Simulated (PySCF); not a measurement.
One molecule, a ladder of functionals, a line

Molecule: `BrBCB`, CH5B2Br.

Cartesian coordinates in Å; atom numbers follow the order of the lines, from 1:
```xyz
9

B    -1.097    0.703    0.437
C    -0.055   -0.411    0.111
B     1.242   -0.072    0.891
Br    2.840    0.450   -0.016
H    -1.564    1.397   -0.436
H    -1.440    0.894    1.581
H     0.089   -0.609   -0.958
H    -0.449   -1.299    0.650
H     1.304   -0.092    2.094
```

GIAO shieldings (ppm, equivalent atoms averaged) in PySCF on the PBE0-D3(BJ)/def2-SVP geometry, basis pcSseg-2, gas phase, non-relativistic:

| functional | exact exchange (%) | σ(B1) | σ(B3) | σ(C2) | σ(Br4) |
| --- | --- | --- | --- | --- | --- |
| BLYP | 0 | 4.9 | 10.3 | 109.2 | 1847.4 |
| BP86 | 0 | 8.1 | 14.8 | 112.3 | 1865.8 |
| PBE | 0 | 5.9 | 13.4 | 111.5 | 1857.6 |
| PBE0 | 25 | 12.6 | 18.8 | 122.1 | 1991.9 |
| mPW1PW91 | 25 | 13.4 | 19.0 | 122.4 | 1996.2 |
| BHandHLYP | 50 | 17.8 | 22.0 | 128.4 | 2086.3 |
| HF | 100 | 34.7 | 37.8 | 144.7 | 2274.0 |

**Question.** Fit each shielding as a line in the percentage of exact exchange.

**Answer.** σ(B1) = 6.0 + 0.28 x (rms 1.3 ppm); σ(B3) = 12.6 + 0.24 x (rms 1.7 ppm); σ(C2) = 111.9 + 0.34 x (rms 1.5 ppm); σ(Br4) = 1868.5 + 4.20 x (rms 15.6 ppm). The functionals also differ in their semilocal parts, which the line can't hold; Hartree–Fock has no correlation at all.

**Question.** What does the line predict for B3LYP (20 %), and what does the run give?

**Answer.** σ(B1): 11.6 predicted, 9.8 computed; σ(B3): 17.4 predicted, 14.6 computed; σ(C2): 118.7 predicted, 117.5 computed; σ(Br4): 1952.5 predicted, 1953.2 computed ppm.

Cost: 8 timed runs behind this (inputs of 9 atoms) took 11 to 25 s of wall time each (median 20 s), on one thread of Arm Neoverse V1 or Arm Neoverse V2. Of these: HF/pcSseg-2 NMR shielding, 11 s; B3LYP/pcSseg-2 NMR shielding, 19 s; PBE0/pcSseg-2 NMR shielding, 20 s; mPW1PW91/pcSseg-2 NMR shielding, 20 s; PBE/pcSseg-2 NMR shielding, 24 s; BLYP/pcSseg-2 NMR shielding, 25 s. Each time covers all that its run computed. The hosts were shared with other jobs.
